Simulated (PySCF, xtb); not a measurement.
C₆H₆O, SMILES O1CC(C=C1)=C=C.

GFN2-xTB (xtb) at its own geometry gives an orbital gap of 3.42 eV and a dipole moment of 0.81 D.

The structure is a stationary point at B3LYP-D3(BJ)/def2-SVP. This is a generated structure with no PubChem entry under its InChIKey; it may be hypothetical. Other conformers were not sampled.

**Question.** What does M06-2X/def2-TZVP run with PySCF give? (The exact figures need the calculation; the answer reports its results.)

**Answer.** gap 7.30 eV (levels -6.90 and 0.40 eV), dipole 0.34 D.
